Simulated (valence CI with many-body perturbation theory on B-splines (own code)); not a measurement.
**Basis-set convergence for At72+**

Computed by configuration interaction combined with many-body perturbation theory (CI+MBPT): three valence electrons over a frozen Dirac-Fock core [Ne], a basis of 9 s, 9 p, 8 d, 6 f, 3 g, 1 h functions for each j, with the one-electron correlation potential Σ1 (screened to all orders), the two-electron term Σ2, the three-electron term Σ3, Breit, model QED; selected single and double excitations, second order for the rest, scaled by the run's own slope (own B-spline code, finite nucleus).

No measured spectrum was set against this ion. As an estimate, large intervals hold to a few tenths of a per cent, small ones and those within an open d or f shell to about a per cent.

The reference run has the lowest level (3s^2 3p1/2) J=1/2 and an ionisation energy of 9497.99 eV. Its largest variational space holds 8326 state functions.

Levels are named by their leading jj configuration (3d3/2^4 stands for four electrons in 3d with j = 3/2), which in mixed levels can hold well under half, so a name can repeat and another be missing. Letters in brackets count levels of one name in rising energy.

Changed runs:
A. basis 6 s, 6 p, 5 d, 3 f, 1 g
B. basis 5 s, 5 p, 4 d, 2 f

Excitation energies of the reference run in cm⁻¹, and shifts in cm⁻¹:

```
                     Level  Reference       A      B
        (3s 3p1/2^2) J=1/2    1705650     -47    -90
        (3s^2 3p3/2) J=3/2    5734530     -42   -112
(3s 3p1/2 3p3/2) J=3/2 [a]    7136650    -226   -672
    (3s 3p1/2 3p3/2) J=5/2    7316320     -52   -171
(3s 3p1/2 3p3/2) J=3/2 [b]    7498370     -35   -106
    (3s 3p1/2 3p3/2) J=1/2    7610350     -11    +43
        (3s^2 3d3/2) J=3/2    8006630    +289   +933
(3s 3p1/2 3d3/2) J=3/2 [a]    9126000    -128   -393
        (3s^2 3d5/2) J=5/2    9157260    +234   +644
     (3p1/2^2 3p3/2) J=3/2    9260530     -80   -184
    (3s 3p1/2 3d3/2) J=5/2    9339880     +94   +183
    (3s 3p1/2 3d3/2) J=1/2    9603160    +199   +546
    Ionisation energy (eV)    9497.99  -0.022  -0.08
```

Timing: 3 timed runs behind this took 9.9 to 18 s of wall time each, on one thread of Arm Neoverse V1. The hosts were shared, so the times are rough.
